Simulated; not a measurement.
Input:

Input:
```yaml
crystal:
  periodic: [false, false, false]
  atoms:
    - {symbol: F, position_ang: [0.53220193, 0.61564674, -0.07009052]}
    - {symbol: H, position_ang: [0.09619833, 0.17871984, -0.90952633]}
    - {symbol: H, position_ang: [0.26272477, 0.23647941, 0.86225648]}
    - {symbol: F, position_ang: [-0.09754500, -0.26290312, 2.00853203]}
    - {symbol: H, position_ang: [0.23644486, 0.05854649, 2.82773869]}
    - {symbol: F, position_ang: [-0.46809945, -0.39142964, -1.93403716]}
    - {symbol: H, position_ang: [-0.29438533, -0.12557155, -2.82010798]}
basis:
  gaussian:
    orbitals: def2-TZVP
total_charge: 1
magnetization: {spin_polarized: false}
correlation: {method: mp2, electrons: outside_noble_gas}
relax: {f_tol: 0.003, max_steps: 100}
```

**Question.** Predict the final energy.

**Answer.** -301.27498 Eh (MP2/def2-TZVP). The basis has 117 functions. The run takes roughly 30 core-seconds.

It need not be the lowest isomer of its formula.
